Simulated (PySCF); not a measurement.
Isomers of CH3B3. All species are isolated molecules in the gas phase. One relaxed conformer stands for each flexible species; it need not be the lowest. Strings in code marks are SMILES.

Computed with PBE-D3(BJ)/def2-TZVP // PBE0-D3(BJ)/def2-TZVP in PySCF. Excitations are Tamm–Dancoff values on a coarser integration grid. The basis has no diffuse functions, so Rydberg states are missing or too high.

| species | LUMO (eV) | S1–T1 gap (TDA) (eV) |
|---|---|---|
| `B1B2BC12` | -2.80 | ? |
| `B1B2CB12` | -5.13 | 0.54 |
| `B=BB=C` | -4.84 | -0.53 |
| `B1=CB1B` | -4.24 | ? |

Task: Fill in the missing entries.

Result: 
- `B1B2BC12`, S1–T1 gap (TDA) (eV): 0.55
- `B1=CB1B`, S1–T1 gap (TDA) (eV): 1.01
